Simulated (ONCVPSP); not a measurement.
**Np, ONCV: configuration errors across variants**

```
Element                 : neptunium
Generator               : ONCVPSP 4.0.1
Type                    : optimised norm-conserving Vanderbilt (ONCV)
Functional              : LDA (Perdew-Zunger)
Relativity              : non-relativistic
Frozen core             : [Xe] 4f14 5d10
Valence charge          : 15
Reference configuration : 5f4 6s2 6p6 6d2 7s1
Partial waves           : 6s+7s: rc 3.10 bohr, ncon 3, nbas 6, qcut 4.6 1/bohr, 2 projectors; 6p: rc 3.20 bohr, ncon 4, nbas 7, qcut 5.2 1/bohr, 2 projectors, debl 3.3 Ha; 6d: rc 3.65 bohr, ncon 4, nbas 9, qcut 4.3 1/bohr, 2 projectors, debl 2.7 Ha; 5f: rc 1.10 bohr, ncon 4, nbas 7, qcut 9.6 1/bohr, 2 projectors, debl 0.4 Ha
Local potential         : polynomial inside 1.00 bohr (lpopt 5, dvloc0 0 Ha)
Core correction         : none
```

All-electron excitation energies from the reference (eV): (1) 5f4 6s2 6p6 6d1 7s2 -0.005; (2) 5f4 6s2 6p6 6d1 7s1 5.848; (3) 5f4 6s2 6p6 6d1 7s0 16.468; (4) 5f4 6s2 6p6 6d0 7s2 7.254.

1 further variants failed, have other tests or too few solved ones, and are left out.

A true bound ghost makes a file unfit for plane-wave use even where its test errors are small: the radial tests pick states by their node count and pass the ghost by.

Errors AE − PS in meV (a dash: test not solved or not reliable):

```tsv
change	(1)	(2)	(3)	(4)	bound ghosts	GHOST(+) flags above zero
base	-4.1	-1.4	+1.7	-14	s, p	s, d, f
d: rc 3.18	-4.8	-1.9	+1.3	-19	s, p	s, d, f
p: rc 4.02	-4.3	-1.6	+1.2	-16	s, p	s, d, f
all radii scaled by about 0.81 (s 2.52, p 2.60, d 2.96, f 0.90 bohr); local potential polynomial inside 0.82 bohr (lpopt 5, dvloc0 0 Ha)	-4.1	-2.4	-0.5	-17	s, p, d, f	p
local potential polynomial inside 1.10 bohr (lpopt 2, dvloc0 1 Ha)	-4.5	-1.7	+1.6	-16	s	p, f
```

**Question.** Give the same row for: p: nbas 8.

**Answer.** -4.1, -1.3, +1.7, -14; bound ghosts: s, p; GHOST(+) flags above zero: s, d, f.

Cost: 6 timed runs behind this took 6.8 to 7.3 s of wall time each (median 7.1 s), on one thread (processor not recorded).
